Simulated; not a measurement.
Cn I, configuration [Rn] 5f14 6d9 7s2 6f1 (a chosen configuration; the ground configuration is not known). Method: Dirac Kohn-Sham, exchange-only LDA, spin-unpolarised, spherical densities, point nucleus; open shells fill j = l - 1/2 first; computed with a radial shooting solver on a logarithmic mesh with Libxc functionals.

Normalised radial functions P(r) = r R(r) (large component), r in bohr:

```
   r/bohr * 6d3/2 (the largest magnitude, 0.755, reaches the edge; | marks zero)
 0.002013                             *
 0.003552                             *
 0.006268                             *
  0.01097                             |*
  0.01937                             | *
  0.03418                             |    *
  0.05983                             |       *
   0.1056                             | *
   0.1863                  *          |
   0.3262                             |    *
   0.5757                             |          *
    1.016   *                         |
    1.779  *                          |
    3.139                     *       |
    5.539                            *|
    9.697                             *
    17.11                             *
     30.2                             *
    52.87                             *
```

6d3/2: eigenvalue -17.752 eV, 3 radial nodes at r = 0.115, 0.295, 0.692 bohr, <r> = 1.62 bohr, 90 % of the charge inside 2.43 bohr.

The run behind this took 0.19 s of wall time on one thread (processor not recorded).
